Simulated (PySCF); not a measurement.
# Dipole moment and polarisability across levels of theory

Species: quadricyclane, C₇H₈.
Numbering: `[CH2:1]1[C@@H:2]2[C@H:3]3[C@@H:4]2[C@H:5]2[C@@H:6]1[C@@H:7]32` (hydrogens: H8, H9 on C1; H10 on C2; H11 on C3; H12 on C4; H13 on C5; H14 on C6; H15 on C7)

PySCF, dipoles from the SCF density, polarisabilities from static response with core orbitals frozen. Geometry: PBE0-D3(BJ)/def2-SVP; no solvent, vibrations or thermal averaging.

The anisotropy is √(½[(α1 − α2)² + (α2 − α3)² + (α3 − α1)²]).

| level | α (au) | anisotropy (au) |
| --- | --- | --- |
| LDA/def2-SVPD | 70.88 | 6.40 |
| PBE/def2-SVPD | 70.32 | 6.37 |
| B3LYP/def2-SVPD | 68.81 | 5.80 |
| PBE0/def2-SVPD | 68.14 | 5.87 |
| BHandHLYP/def2-SVPD | 66.83 | 5.35 |
| CAM-B3LYP/def2-SVPD | 67.62 | 5.44 |
| wB97X-D/def2-SVPD | 67.78 | 5.52 |
| LC-wPBE/def2-SVPD | 65.80 | 5.24 |
| HF/def2-SVPD | 65.12 | 4.80 |
| PBE0/6-31G* | 59.86 | 5.66 |
| PBE0/def2-SVP | 61.69 | 5.44 |
| PBE0/6-31+G* | 66.66 | 5.78 |
| PBE0/aug-cc-pVDZ | 70.10 | 6.08 |
| PBE0/def2-TZVP | 68.08 | 6.24 |

No reference polarisability is at hand; against PBE0 in the largest diffuse basis at hand (aug-cc-pVDZ) the other PBE0 rows deviate by 6-31G* -15%, def2-SVP -12%, 6-31+G* -5%, def2-SVPD -3%, def2-TZVP -3%. The dipole stays under 0.05 D at every level. In one basis (def2-SVPD) the functionals order the polarisability from HF (lowest) to LDA (highest), a spread of 9%. With PBE0 the polarisability is 63.21 au without diffuse functions (mean of 6-31G*, def2-SVP and def2-TZVP) and 68.30 au with them (mean of 6-31+G*, def2-SVPD and aug-cc-pVDZ).

Cost: 13 timed runs behind this (inputs of 15 atoms) took 12 s to 1.7 min of wall time each (median 58 s), on one thread (processor not recorded). For example: TDDFT PBE0/6-31+G*, 12 s; TDDFT HF/def2-SVPD, 18 s; TDDFT PBE0/def2-TZVP, 45 s; TDDFT B3LYP/def2-SVPD, 61 s; TDDFT LDA/def2-SVPD, 70 s; TDDFT PBE/def2-SVPD, 1.7 min. The times give a sense of scale, and aren't a controlled comparison.
